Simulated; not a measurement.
Reactions of CH₅GaO₂ (`[CH3][Ga]([OH])[OH]`).

Calculated with an electronic-structure code (gas phase, PBE0-D4/def2-TZVP geometries, no zero-point term in ΔE). CCSD(T)/CBS adds triple-zeta CCSD(T) − MP2 to the extrapolated MP2 energy (def2 sets, frozen cores). This one scheme is used for every species. Functionals use def2-TZVPP. Open shells (•) are unrestricted, without spin–orbit coupling. For Br, Ga, Se outer-core shells are correlated without core-valence functions, which leaves a few kJ/mol of doubt a bond. Scalar relativity is left out up to krypton. Each species was taken in one conformer, which may not be the lowest.

```csv
reaction,CCSD(T)/CBS(def2) (kJ/mol)
`[CH3][Ga]([OH])[OH]` + `CCl` → `[CH3][Ga]([OH])[CH2]Cl` + H₂O,?
`[CH3][Ga]([OH])[OH]` → `[CH3]`• + `[OH][Ga][OH]`•,?
`[CH3][Ga]([OH])[OH]` + NH₃ → `[CH3][Ga]([NH2])[OH]` + H₂O,20
`[CH3][Ga]([OH])[OH]` + HBr → `[OH][Ga]([OH])[Br]` + CH₄,-127
`[CH3][Ga]([OH])[OH]` + H₂Se → `[OH][Ga]([OH])[SeH]` + CH₄,-105
`[CH3][Ga]([OH])[OH]` + CH₄ → `[CH3][Ga]([CH3])[OH]` + H₂O,75
`[CH3][Ga]([OH])[OH]` + NH₃ → `[NH2][Ga]([OH])[OH]` + CH₄,-38
`[CH3][Ga]([OH])[OH]` + H₂O → `[OH][Ga]([OH])[OH]` + CH₄,-56
`[CH3][Ga]([OH])[OH]` + H–F → `[OH][Ga]([OH])[F]` + CH₄,-76
`[CH3][Ga]([OH])[OH]` → `[CH3][Ga][OH]`• + `[OH]`•,?
```

(1) Fill in the missing values. (Best estimate.)

Largest T1 diagnostic: 0.017, for `[OH][Ga][OH]`•.

## Answers

(1) The calculation gave: `[CH3][Ga]([OH])[OH]` + `CCl` → `[CH3][Ga]([OH])[CH2]Cl` + H₂O: +76.1 kJ/mol; `[CH3][Ga]([OH])[OH]` → `[CH3]`• + `[OH][Ga][OH]`•: +353.8 kJ/mol; `[CH3][Ga]([OH])[OH]` → `[CH3][Ga][OH]`• + `[OH]`•: +484.1 kJ/mol.

Wall times of runs on species here (2 to 11 atoms): PBE0-D4/def2-TZVPP single point (20 runs), 0.15 to 6.5 s each on 2 to 4 threads; PBE0-D4/def2-TZVP vibrational analysis (19 runs), 0.8 s to 3.8 min each on 2 to 4 threads, plus one NVIDIA H100 GPU for one of the runs. They ran on various AMD EPYC, Arm Neoverse and Intel Xeon processors (where recorded). Some hosts and some GPUs were shared with other jobs. The program was a development build.
